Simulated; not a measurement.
The numbers below are computed, except where a source is named.
All-electron atom: Rf3+ in [Xe] 4f14 5d10 5f14 6s1.5 6p6 7s1 6f0.5 (fractional occupations, a model configuration). Code: a radial shooting solver on a logarithmic mesh with Libxc functionals. Model: Dirac Kohn-Sham, RPBE, spin-unpolarised, spherical densities, finite nucleus; open shells are shared between the two j in proportion to 2j + 1; Fermi nuclear charge, rms radius 5.95 fm (estimated from 0.836 A^(1/3) + 0.57 fm).

X-ray form factor f0, the Fourier transform of the density (f0(0) = 101):

| sin(theta)/lambda (1/angstrom) | f0 (electrons) |
|---|---|
| 0.05 | 99.939 |
| 0.1 | 97.187 |
| 0.15 | 93.423 |
| 0.2 | 89.073 |
| 0.25 | 84.444 |
| 0.3 | 79.779 |
| 0.4 | 70.987 |
| 0.5 | 63.423 |
| 0.6 | 57.168 |
| 0.8 | 47.734 |
| 1 | 40.991 |
| 1.25 | 34.715 |
| 1.5 | 29.723 |
| 2 | 21.919 |

Timing: the run behind this took 0.21 s of wall time on one thread of Arm Neoverse V2. The host was shared with other jobs.
